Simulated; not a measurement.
The numbers below are computed, except where a source is named.
Trend from Hf to Rn: ionisation energy by Delta-SCF between NIST ground configurations, and size. Code: a radial shooting solver on a logarithmic mesh with Libxc functionals. Model: scalar-relativistic Kohn-Sham, PBEsol, spin-polarised, spherical densities, point nucleus; open shells are filled with parallel spins first (spin-orbit coupling, left out, can overturn this in heavy ions).

species       configuration  IE (eV)  NIST (eV)  kind  r at 0.001 e/bohr^3 (bohr)
Hf        [Xe] 4f14 5d2 6s2    6.919      6.825  exp.                        4.97
Ta        [Xe] 4f14 5d3 6s2    7.324      7.550  exp.                        4.87
W         [Xe] 4f14 5d4 6s2    7.485      7.864  exp.                        4.77
Re        [Xe] 4f14 5d5 6s2    7.616      7.834  exp.                        4.68
Os        [Xe] 4f14 5d6 6s2    8.405      8.438  exp.                        4.60
Ir        [Xe] 4f14 5d7 6s2    9.052      8.967  exp.                        4.51
Pt        [Xe] 4f14 5d9 6s1    9.558      8.959  exp.                        4.33
Au       [Xe] 4f14 5d10 6s1    9.631      9.226  exp.                        4.26
Hg                     [Hg]   10.515     10.438  exp.                        4.29
Tl                 [Hg] 6p1    5.315      6.108  exp.                        4.58
Pb                 [Hg] 6p2    7.026      7.417  exp.                        4.73
Bi                 [Hg] 6p3    8.564      7.286  exp.                        4.73
Po                 [Hg] 6p4    8.216      8.418  exp.                        4.71
At                 [Hg] 6p5    9.989      9.318  exp.                        4.64
Rn                     [Rn]   11.621     10.749  exp.                        4.56

Reference values: NIST Atomic Spectra Database (exp. = measured, semi-emp. = semi-empirical, theory = theoretical value adopted there). Open shells are spherical and high-spin; term and fine-structure splittings are not resolved. Spin-orbit splitting is averaged out at the scalar-relativistic level.

Timing: 30 timed runs behind this took 0.37 to 0.45 s of wall time each (median 0.42 s), on one thread (processor not recorded).
